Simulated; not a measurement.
Relaxed structures of C2H4SSi, singlet (PBE0-D4/def2-TZVP; forces vanish, vibrations not checked; lower isomers may exist, and structures with a doubtful reference or unclear bonds are left out; Å). Computed with an electronic-structure code (basis: def2-TZVPP); correlated methods freeze the cores.

(1) Rank them by CCSD(T) energy, lowest first, and give each one's height above the lowest. Links in brackets join atoms within 1.22 times the sum of their covalent radii (1.1 for two metals). (Judge from chemistry; the value comes from the calculation.)
A.
C₂H₄SSi ([CH][C][SiH][SH2])
```
8
angstrom
S -1.0731 -1.0987 -0.8230
C 0.4684 0.5952 1.0604
C 1.2521 0.2844 1.9301
Si -0.8607 1.1814 -0.1005
H 0.0629 1.4648 -1.2733
H 1.9499 0.0174 2.6901
H 0.0358 -1.3984 -1.5283
H -1.8236 -0.9439 -1.9285
```
B.
C₂H₄SSi ([CH2][CH][Si][SH])
```
8
angstrom
S 0.0087 2.5608 0.4844
C -0.0301 -1.6687 -0.0834
C -0.0979 -0.4097 0.3607
Si 0.3330 0.9409 -0.8663
H 0.3137 3.5418 -0.3814
H -0.3958 -0.2397 1.3947
H 0.2627 -1.8881 -1.1086
H -0.2587 -2.5298 0.5399
```
C.
C₂H₄SSi ([SiH3]C#CS)
```
8
angstrom
S 0.2790 2.5703 0.8362
C 0.0424 1.0367 0.2056
C -0.1148 -0.1102 -0.1588
Si -0.3489 -1.8243 -0.7133
H 0.1216 3.2442 -0.3189
H 0.0605 -2.7389 0.3812
H 0.4865 -2.0789 -1.9133
H -1.7739 -2.0655 -1.0513
```
D.
C₂H₄SSi (SC1=C[SiH2]1)
```
8
angstrom
S 0.1325 2.2664 0.2739
C 0.0928 0.5498 0.2224
C 0.4088 -0.4394 1.0658
Si -0.2043 -1.0904 -0.4937
H -0.3445 2.4846 -0.9611
H 0.7987 -0.5126 2.0719
H 0.6987 -1.6425 -1.5326
H -1.5827 -1.6161 -0.6466
```

The T1 diagnostic stays at or below 0.015. The restricted Hartree–Fock reference is unstable towards an unrestricted one at one or more of these structures.

## Answers

(1) The calculation gives: B (0.00 kcal/mol), C (23.25 kcal/mol), D (27.77 kcal/mol), A (51.90 kcal/mol). Heights count from the lowest.

For scale, one of the runs: CCSD(T)/def2-TZVPP, 202 basis functions, launched by `dft run in.yaml --threads 2 --pin off --events-out ev --progress --plain --max-ram 4352MiB`. Hardware: 2 CPU threads of an Intel Xeon Platinum 8488C, shared host. Wall time 87 s; peak host memory 2.4 GiB.
